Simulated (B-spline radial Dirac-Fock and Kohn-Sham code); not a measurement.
# Atomic SCF run for U²⁺

ΔSCF core binding energies without Breit or QED terms, calculated with a radial B-spline solver. Keys: rel is the Hamiltonian (dirac, or spin-free x2c and nr, where L3 and M5 stand for the whole 2p and 3d shells), method is hf or an exchange,correlation pair (spin-unpolarised, also for the hole states), nuc the nuclear model, radius_factor scales its radius, rmax is the box in bohr, h the logarithmic mesh step, order the B-spline order, points the quadrature points per cell, c_factor scales the speed of light, and damp, ndamp, maxit and tol steer the iteration. The run stops when the commutator error falls below 10·tol·max(1, Z/10), or the numerical noise floor, and the energy has settled to about 1e-8 Ha; the virial ratio is −V/T.

Input (task.json):

```json
{"items": [{"Z": 92, "q": 2, "cfg": [[1, 0, 2], [2, 0, 2], [2, 1, 6], [3, 0, 2], [3, 1, 6], [3, 2, 10], [4, 0, 2], [4, 1, 6], [4, 2, 10], [4, 3, 14], [5, 0, 2], [5, 1, 6], [5, 2, 10], [5, 3, 4], [6, 0, 2], [6, 1, 6]], "A": 238, "rrms": 5.8571, "do": "settings", "holes": ["K", "L3", "M5"],
  "settings": [{"rel": "dirac", "method": "hf", "nuc": "fermi", "radius_factor": 1.0, "rmax": 45.0, "h": 0.3, "order": 8, "points": 10, "c_factor": 1.0, "maxit": 60, "damp": 0.8, "ndamp": 3, "tol": 1e-08}]}]}
```

Command: `python xray2_run.py task.json out`

Ground-state iterations:

```
iter   energy (Ha)        error
   1   -28043.13706957  3.65e+00
   2   -28049.28704161  3.38e-01
   3   -28050.31484850  2.52e-01
   4   -28050.88947536  1.84e-01
   5   -28050.66395835  1.72e-01
   6   -28051.51332505  4.13e-02
   7   -28051.55992863  1.53e-02
   8   -28051.56404078  3.00e-03
   9   -28051.56421481  4.03e-04
  10   -28051.56421737  2.00e-04
  11   -28051.56421816  4.18e-06
  12   -28051.56421816  5.66e-07
```

The ground state converged in 12 iterations, with total energy -28051.56422 Ha, virial ratio 1.81830 and highest orbital energy -17.81 eV. ΔSCF binding energies: K (1s) 116343.3 eV, L3 (2p3/2) 17239.8 eV, M5 (3d5/2) 3574.0 eV.
